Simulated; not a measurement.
Species: Pa. Configuration: [Rn] 5f2 6d2 7s1 (not the ground configuration). All-electron calculation, scalar-relativistic Kohn-Sham, PBEsol, spin-unpolarised, spherical densities, finite nucleus; Fermi nuclear charge, rms radius 5.6995 fm. Program: a radial shooting solver on a logarithmic mesh with Libxc functionals.

Local quantities along the radius. ELF = 1/(1 + alpha^2) is the electron localisation function; alpha = (tau - tau_W)/tau_unif compares the Pauli kinetic energy density with that of the uniform gas; r v_xc is r times the local exchange-correlation potential (hartree bohr); -r V(r) is the screened charge that the Kohn-Sham potential presents (atomic units). tau is taken from the large components.

r (bohr)	ELF	alpha	r v_xc	-r V(r)
0.0008901	1.000	0.02025	-0.1367	90.47
0.001226	0.999	0.02329	-0.1626	90.25
0.001702	0.999	0.02814	-0.1974	89.94
0.002343	0.999	0.03593	-0.2400	89.52
0.003227	0.998	0.04951	-0.2903	88.95
0.004444	0.994	0.07531	-0.3464	88.19
0.00612	0.983	0.1298	-0.4038	87.18
0.008428	0.937	0.2586	-0.4552	85.84
0.0117	0.742	0.5898	-0.4939	84.06
0.01611	0.414	1.189	-0.5213	81.80
0.02219	0.358	1.340	-0.5827	78.95
0.03056	0.604	0.8095	-0.7225	75.41
0.04208	0.744	0.5868	-0.8523	71.04
0.05795	0.550	0.9044	-0.8970	65.77
0.0798	0.357	1.343	-0.9382	59.60
0.1108	0.645	0.7413	-1.155	52.49
0.1526	0.617	0.7876	-1.221	44.88
0.2101	0.306	1.507	-1.168	36.89
0.2893	0.668	0.7049	-1.442	29.03
0.3984	0.608	0.8037	-1.432	21.87
0.5487	0.320	1.459	-1.232	15.91
0.7617	0.649	0.7350	-1.339	11.05
1.049	0.435	1.140	-1.211	7.284
1.445	0.442	1.123	-1.136	4.629
1.989	0.579	0.8529	-1.090	2.859
2.74	0.266	1.661	-0.8993	1.711
3.773	0.163	2.266	-0.7768	1.093
5.237	0.163	2.269	-0.6730	0.7558
7.212	0.042	4.782	-0.4392	0.4522
9.932	0.002	21.05	-0.2966	0.2976
13.68	0.000	174.6	-0.1302	0.1302

On this mesh the ELF has minima near r = 0.019, 0.080, 0.21, 0.55, 1.2 bohr, which separate the shells, and maxima near 0.042 (0.74), 0.13 (0.71), 0.34 (0.71), 0.76 (0.65), 2.0 (0.58), 4.4 (0.18).

Self-consistent cycle (total energy in hartree, residual of the potential): 1: -27182.98181, 9e+00; 2: -27184.55113, 5e+00; 3: -27184.09058, 1e+00; 4: -27183.83513, 2e-01; 5: -27183.83475, 2e-02; 6: -27183.84125, 6e-03; 7: -27183.84141, 2e-03; 8: -27183.84144, 5e-04; 9: -27183.84144, 3e-05; 10: -27183.84144, 1e-05; 11: -27183.84144, 8e-07; 12: -27183.84144, 1e-07; 13: -27183.84144, 6e-08; 14: -27183.84144, 1e-09.

The run behind this needed 0.24 s (wall time) on one thread of Arm Neoverse N1. The host was shared, so the time is rough.
